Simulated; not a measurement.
Kinetic energies: the exact non-interacting value of the Kohn-Sham orbitals and orbital-free approximations, in hartree. Species: No2+ [Rn] 5f14; Bh [Rn] 5f14 6d5 7s2; Ba [Xe] 6s2. Calculated with a radial shooting solver on a logarithmic mesh with Libxc functionals: non-relativistic Kohn-Sham, LDA (Slater exchange, Perdew-Wang correlation), spin-polarised, spherical densities, point nucleus. Every spin shell is full or empty, so the densities are truly spherical. Functionals are evaluated on that one density, not self-consistently.

functional	No2+	Bh	Ba
exact	32774.5	36718.8	7876.22
Thomas-Fermi	31379	35180	7470.1
von Weizsacker	10681	11775	3151.5
TF + vW/9	32566	36489	7820.3
TF + vW/5	33516	37535	8100.4
revAPBEK	32831	36782	7895.2
Perdew 92	32568	36491	7821.0
Thakkar	32500	36407	7825.0
Pearson	32524	36444	7803.6
Ernzerhof	32626	36554	7840.6

Timing: 3 timed runs behind this took 0.35 to 0.52 s of wall time each, on one thread (processor not recorded).
